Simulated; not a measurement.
Computed with an electronic-structure code on PBE0-D4/def2-TZVP structures; ΔE is electronic, products minus reactants. CCSD(T)/CBS adds triple-zeta CCSD(T) − MP2 to the extrapolated MP2 energy (def2 sets, frozen cores). This one scheme is used for every species. DFT in def2-TZVPP. B3LYP here is the variant with VWN-RPA as its local correlation; programs differ in this. For Ge outer-core shells are correlated without core-valence functions, which leaves a few kJ/mol of doubt a bond. Scalar relativity is left out up to krypton. Each species was taken in one conformer, which may not be the lowest.

Consider the formal exchange of groups at a Ge–Si bond: `C[SiH2][GeH2][OH]` + ethylene → `C=[CH][GeH2][OH]` + `C[SiH3]`.

```
             level  ΔE (kcal/mol)  difference from CCSD(T)/CBS
            PBE-D4            6.8                          2.8
         r2SCAN-D4            5.2                          1.2
           PBE0-D4            6.0                          2.0
          B3LYP-D4            5.2                          1.2
           ωB97X-V            4.0                          0.0
           ωB97M-V            3.9                         -0.1
            B2PLYP            3.8                         -0.2
               PBE            6.7                          2.7
            r2SCAN            5.1                          1.1
              PBE0            5.9                          1.9
             B3LYP            5.0                          1.0
     HF/def2-TZVPP            2.2                         -1.8
    MP2/def2-TZVPP            2.1                         -1.9
SCS-MP2/def2-TZVPP            1.9                         -2.1
   CCSD/def2-TZVPP            3.1                         -0.9
CCSD(T)/def2-TZVPP            3.1                         -0.9
     HF/def2-QZVPP            2.3                         -1.7
    MP2/def2-QZVPP            2.6                         -1.4
SCS-MP2/def2-QZVPP            2.4                         -1.6
      HF/CBS(def2)            2.3                         -1.7
     MP2/CBS(def2)            3.0                         -1.0
    CCSD/CBS(def2)            4.0                          0.0
       CCSD(T)/CBS            4.0                            0
```

Largest T1 diagnostic among the species: 0.012.

From PBE to PBE0 (25 % exact exchange), in def2-TZVPP and without D4, ΔE moves by −0.8 kcal/mol.

CCSD(T)/CBS has its own doubt, a few kJ/mol and more with outer-core shells, so smaller differences from it don't rank the levels.

Wall-clock times of runs on species here (6 to 12 atoms): PBE-D4/def2-TZVPP single point (4 runs), 0.65 to 7.5 s each on 2 to 4 threads; B3LYP-D4/def2-TZVPP single point (4 runs), 0.85 to 14 s each on 2 to 4 threads; r2SCAN-D4/def2-TZVPP single point (4 runs), 1.1 to 13 s each on 2 to 4 threads; CCSD(T)/def2-QZVPP single point, 7 s on one NVIDIA H100 GPU, with 2 threads; PBE0-D4/def2-TZVP vibrational analysis (3 runs), 12 s to 5.6 min each on 2 to 4 threads; CCSD(T)/def2-TZVPP single point (4 runs), 2.7 s to 5.1 min each on 2 to 4 threads. They ran on various AMD EPYC, Arm Neoverse and Intel Xeon processors. The hosts and some GPUs were shared, so the times are rough. The program was a development build.
